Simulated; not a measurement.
C₁₀H₁₀Br₂Hf⁺, that is HfCp2Br2 with one electron fewer. Total charge 1; doublet. Geometry PBE-D4/def2-SVP, that of the neutral singlet; atoms count from 1.

```xyz
23

Hf    0.2847   -0.6037   -0.1749
C    -1.4139    0.4832    1.3435
C    -0.7161   -0.4636    2.1451
C    -1.0503   -1.7722    1.6712
C    -1.9386   -1.6300    0.5747
C    -2.1480   -0.2340    0.3494
H    -1.3962    1.5717    1.4709
H    -0.0445   -0.2359    2.9822
H    -0.6598   -2.7168    2.0666
H    -2.3580   -2.4465   -0.0231
H    -2.7870    0.2032   -0.4284
C     0.1412    1.7447   -1.0634
C     0.6743    0.9763   -2.1344
C     1.9655    0.5081   -1.7447
C     2.2424    1.0130   -0.4424
C     1.1119    1.7614   -0.0074
H    -0.8312    2.2519   -1.0579
H     0.1711    0.7548   -3.0824
H     2.6193   -0.1444   -2.3358
H     3.1518    0.8258    0.1392
H     1.0203    2.2864    0.9513
Br    2.1866   -1.9417    0.9481
Br   -0.2255   -2.1918   -2.1471
```

In the def2 sets Hf takes a core potential; there is no spin–orbit coupling.

Q: Estimate the Mulliken populations from the PBE0/def2-SVP orbitals of the program.

A: 
| atom | charge (e) | spin (α − β) | d electrons |
| --- | --- | --- | --- |
| Hf1 | 0.67 | -0.06 | 2.31 |
| C2 | -0.07 | 0.15 | – |
| C3 | -0.08 | -0.06 | – |
| C4 | -0.03 | 0.19 | – |
| C5 | -0.03 | 0.08 | – |
| C6 | -0.11 | -0.01 | – |
| H7 | 0.11 | -0.01 | – |
| H8 | 0.13 | 0.00 | – |
| H9 | 0.14 | -0.01 | – |
| H10 | 0.13 | 0.00 | – |
| H11 | 0.12 | 0.00 | – |
| C12 | -0.09 | 0.10 | – |
| C13 | -0.05 | -0.06 | – |
| C14 | -0.03 | 0.26 | – |
| C15 | -0.04 | -0.03 | – |
| C16 | -0.11 | 0.07 | – |
| H17 | 0.12 | 0.00 | – |
| H18 | 0.13 | 0.00 | – |
| H19 | 0.14 | -0.01 | – |
| H20 | 0.13 | 0.00 | – |
| H21 | 0.12 | 0.00 | – |
| Br22 | -0.14 | 0.20 | – |
| Br23 | -0.14 | 0.20 | – |
Mulliken values and Mayer orders depend strongly on the basis.

Q: Where does the spin sit?

A: Summed by element: Hf -0.06, C 0.69, H -0.03, Br 0.40, of 1 unpaired in all. Largest on single atoms: C14 0.26, Br23 0.20, Br22 0.20.

Q: And the Mayer bond orders between bonded heavy atoms (over 0.3)?

A: Hf1–C3 0.31 (2.53 Å); Hf1–C6 0.32 (2.52 Å); Hf1–C16 0.30 (2.51 Å); Hf1–Br22 1.10 (2.58 Å); Hf1–Br23 1.10 (2.58 Å); C2–C3 1.19 (1.42 Å); C2–C6 1.13 (1.43 Å); C3–C4 1.21 (1.43 Å); C4–C5 1.13 (1.42 Å); C5–C6 1.24 (1.43 Å); C12–C13 1.25 (1.42 Å); C12–C16 1.08 (1.43 Å); C13–C14 1.16 (1.43 Å); C14–C15 1.15 (1.42 Å); C15–C16 1.26 (1.42 Å).
